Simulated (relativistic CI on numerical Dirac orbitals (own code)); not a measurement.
## Sensitivity of the levels of Rn LXII to α and to the nuclear radius

These numbers are calculated, not measured: Dirac-Coulomb-Breit CI, orbitals from a KLI potential per configuration, derivatives by finite differences, unscaled Slater integrals, QED left out (own radial code, finite nucleus).

CI space (outside the closed core [Ne]): 3s²3p⁶3d⁷, 3s²3p⁵3d⁸, 3s²3p⁴3d⁹, 3s3p⁶3d⁸, 3p⁶3d⁹, 3s3p⁵3d⁹, 3s²3p⁶3d⁶4s, 3s²3p⁶3d⁶4p. Levels of other configurations are missing.

With x = (α/α₀)² − 1 an excitation energy changes as ω = ω₀ + qx; K = 2q/ω₀ is the relative enhancement. Terms are leading LS components, so labels can repeat. The field-shift factor is F = δν/δ⟨r²⟩ for the transition from the lowest level.

Lowest level 3s²3p⁶3d⁷ ⁴F9/2.

```tsv
Level	ω₀ (cm⁻¹)	q (cm⁻¹)	K	F (GHz/fm²)
3s²3p⁶3d⁷ ²P3/2	129081	16800	0.26	-0.391
3s²3p⁶3d⁷ ²D5/2	206004	30110	0.292	2.39
3s²3p⁶3d⁷ ⁴F7/2	1107357	1.174e+06	2.12	57.3
3s²3p⁶3d⁷ ⁴F9/2	1167987	1.156e+06	1.98	57.4
3s²3p⁶3d⁷ ⁴P3/2	1208588	1.185e+06	1.96	58.1
3s²3p⁶3d⁷ ⁴P5/2	1232768	1.187e+06	1.93	58.4
3s²3p⁶3d⁷ ²P1/2	1240245	1.179e+06	1.9	56.4
3s²3p⁶3d⁷ ²H11/2	1249605	1.148e+06	1.84	58.5
3s²3p⁶3d⁷ ²F7/2	1327807	1.175e+06	1.77	58.7
3s²3p⁶3d⁷ ²F5/2	1366577	1.168e+06	1.71	58.8
3s²3p⁶3d⁷ ²D3/2	1553821	1.189e+06	1.53	61.6
3s²3p⁶3d⁷ ⁴F5/2	2281487	2.341e+06	2.05	114
3s²3p⁶3d⁷ ⁴P3/2	2326472	2.351e+06	2.02	114
3s²3p⁶3d⁷ ²H9/2	2365453	2.323e+06	1.96	115
3s²3p⁶3d⁷ ⁴P1/2	2380770	2.348e+06	1.97	113
3s²3p⁶3d⁷ ²G7/2	2391932	2.321e+06	1.94	114
3s²3p⁶3d⁷ ²D5/2	2644681	2.348e+06	1.78	117
3s²3p⁶3d⁷ ²D3/2	3519453	3.514e+06	2	171
3s²3p⁵3d⁸ ⁴G°11/2	4507887	1.401e+06	0.621	126
3s²3p⁵3d⁸ ²D°5/2	4627443	1.412e+06	0.61	121
3s²3p⁵3d⁸ ²F°7/2	4639478	1.414e+06	0.609	120
3s²3p⁵3d⁸ ⁴F°9/2	4701152	1.405e+06	0.598	126
3s²3p⁵3d⁸ ²P°1/2	4824329	1.429e+06	0.592	128
```

At this charge energies of transitions that change n are usually good to better than 1 %, and those within a shell (Δn = 0) to a few per cent.
